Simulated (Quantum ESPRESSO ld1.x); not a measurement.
Neutral californium, configuration [Rn] 5f9 6d1 7s2 (not the ground configuration). All-electron calculation, scalar-relativistic Kohn-Sham, LDA (Slater exchange, Perdew-Wang correlation), spin-polarised, spherical densities, point nucleus; open shells are filled with parallel spins first. Program: ld1.x of Quantum ESPRESSO 7.5.

Normalised radial functions P(r) = r R(r), r in bohr:

| r | 6d up |
|---|---|
| 0.00114 | 0.0000 |
| 0.001842 | 0.0000 |
| 0.003001 | 0.0002 |
| 0.004849 | 0.0005 |
| 0.007836 | 0.0018 |
| 0.01266 | 0.0061 |
| 0.02047 | 0.0184 |
| 0.03308 | 0.0482 |
| 0.05345 | 0.0976 |
| 0.08708 | 0.1188 |
| 0.1407 | 0.0040 |
| 0.2274 | -0.1645 |
| 0.3675 | -0.0116 |
| 0.5939 | 0.2593 |
| 0.9599 | -0.0234 |
| 1.551 | -0.4998 |
| 2.527 | -0.5900 |
| 4.084 | -0.3849 |
| 6.6 | -0.1472 |
| 10.67 | -0.0258 |

6d up: eigenvalue -2.310 eV, 3 radial nodes at r = 0.142, 0.374, 0.939 bohr, <r> = 3.05 bohr, 90 % of the charge inside 4.95 bohr.

The calculation behind this needed 1.1 s of wall time on one thread (processor not recorded).
